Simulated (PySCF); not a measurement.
SMILES CC[N]([AlH2])CC (C4H12AlN) (GFN2-xTB optimised geometry):

```
18

Al    -1.415    -0.347     0.000
H     -2.189     0.986     0.000
H     -2.195    -1.678     0.021
N      0.379    -0.347     0.000
C      1.151    -1.569    -0.181
C      1.334    -1.966    -1.647
C      1.123     0.893     0.132
C      1.815     1.372    -1.145
H      2.125    -1.472     0.312
H      0.600    -2.381     0.312
H      1.816    -2.939    -1.715
H      0.353    -2.024    -2.120
H      1.933    -1.241    -2.189
H      0.387     1.653     0.433
H      1.868     0.805     0.936
H      1.103     1.377    -1.968
H      2.195     2.381    -1.002
H      2.650     0.727    -1.403
```

Computed with CAM-B3LYP/def2-SVP (PySCF 2.14.0).

### Question
What are the frontier orbital energies and the dipole moment?

### Answer
HOMO-2 -10.16 eV, HOMO-1 -9.66 eV, HOMO -7.62 eV, LUMO 0.30 eV, LUMO+1 2.14 eV; dipole moment 1.29 D.

On the same geometry PBE/def2-SVP (PySCF) gives HOMO-2 -7.41 eV, HOMO-1 -6.90 eV, HOMO -5.11 eV, LUMO -1.42 eV, LUMO+1 0.33 eV; dipole moment 1.55 D.

Meta-Löwdin charges at CAM-B3LYP/def2-SVP: Al1 0.54, H2 -0.16, H3 -0.16, N4 -0.43, C5 -0.05, C6 -0.29, C7 -0.04, C8 -0.29, H9 0.08, H10 0.09, H11 0.09, H12 0.09, H13 0.09, H14 0.09, H15 0.08, H16 0.09, H17 0.10, H18 0.09.
